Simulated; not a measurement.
Ionisation ladder of plutonium, from Pu to Pu21+. Each ion is in the ground configuration listed by NIST, and IE = E(next ion) - E(this ion). All-electron calculation, Dirac Kohn-Sham, PBE, spin-unpolarised, spherical densities, finite nucleus; open shells fill j = l - 1/2 first; Fermi nuclear charge, rms radius 5.8948 fm. Program: a radial shooting solver on a logarithmic mesh with Libxc functionals.

| species | configuration | IE, Delta-SCF (eV) | -e(HOMO) (eV) | HOMO | IE, NIST (eV) | kind | error (eV) |
|---|---|---|---|---|---|---|---|
| Pu | [Rn] 5f6 7s2 | 6.301 | 2.088 | 5f5/2 | 6.026 | exp. | +0.275 |
| Pu+ | [Rn] 5f6 7s1 | 11.666 | 8.212 | 5f5/2 | 11.5 | semi-emp. | +0.166 |
| Pu2+ | [Rn] 5f6 | 21.721 | 15.289 | 5f5/2 | 21.1 | semi-emp. | +0.621 |
| Pu3+ | [Rn] 5f5 | 35.757 | 28.468 | 5f5/2 | 35.0 | semi-emp. | +0.757 |
| Pu4+ | [Rn] 5f4 | 51.253 | 43.287 | 5f5/2 | 49 | theory | +2.253 |
| Pu5+ | [Rn] 5f3 | 78.077 | 59.420 | 5f5/2 | 80 | theory | -1.923 |
| Pu6+ | [Hg] 5f3 6p5 | 91.352 | 73.866 | 5f5/2 | 95 | theory | -3.648 |
| Pu7+ | [Hg] 5f3 6p4 | 104.98 | 88.829 | 5f5/2 | 109 | theory | -4.0 |
| Pu8+ | [Hg] 5f3 6p3 | 118.93 | 104.27 | 5f5/2 | 124 | theory | -5.1 |
| Pu9+ | [Hg] 5f3 6p2 | 130.02 | 120.17 | 5f5/2 | 139 | theory | -9.0 |
| Pu10+ | [Hg] 5f2 6p2 | 150.27 | 140.00 | 5f5/2 | 159 | theory | -8.7 |
| Pu11+ | [Hg] 5f1 6p2 | 171.32 | 160.67 | 5f5/2 | 179 | theory | -7.7 |
| Pu12+ | [Hg] 6p2 | 203.20 | 194.71 | 6p1/2 | 200 | theory | +3.2 |
| Pu13+ | [Hg] 6p1 | 220.35 | 211.73 | 6p1/2 | 219 | theory | +1.3 |
| Pu14+ | [Hg] | 263.16 | 253.93 | 6s1/2 | 258 | theory | +5.2 |
| Pu15+ | [Xe] 4f14 5d10 6s1 | 281.79 | 272.43 | 6s1/2 | 278 | theory | +3.8 |
| Pu16+ | [Xe] 4f14 5d10 | 390.02 | 376.26 | 5d5/2 | 389 | theory | +1.0 |
| Pu17+ | [Xe] 4f14 5d9 | 417.83 | 403.85 | 5d5/2 | 416 | theory | +1.8 |
| Pu18+ | [Xe] 4f14 5d8 | 446.08 | 431.88 | 5d5/2 | 444 | theory | +2.1 |
| Pu19+ | [Xe] 4f14 5d7 | 474.74 | 460.34 | 5d5/2 | 474 | theory | +0.7 |
| Pu20+ | [Xe] 4f14 5d6 | 503.81 | 489.21 | 5d5/2 | 503 | theory | +0.8 |
| Pu21+ | [Xe] 4f14 5d5 | 533.27 | 518.48 | 5d5/2 | 532 | theory | +1.3 |

Reference values: NIST Atomic Spectra Database (exp. = measured, semi-emp. = semi-empirical, theory = theoretical value adopted there). The ionisation energy per charge of the ion left behind rises most, in proportion, at Pu16+ ([Xe] 4f14 5d10), from 17.612 to 22.942 eV. Against the entries that are not theoretical the mean signed error is +2.8 % and the largest +4.6 %. Spin polarisation and multiplet splitting are left out, so open shells lie too high by an amount that depends on their filling.

Beside tabulated values, note that spin-unpolarised runs miss the spin-polarisation part of the exchange energy of open shells.

Run times: 23 timed runs behind this took 0.16 to 3.8 s of wall time each (median 0.19 s), on one thread (processor not recorded).
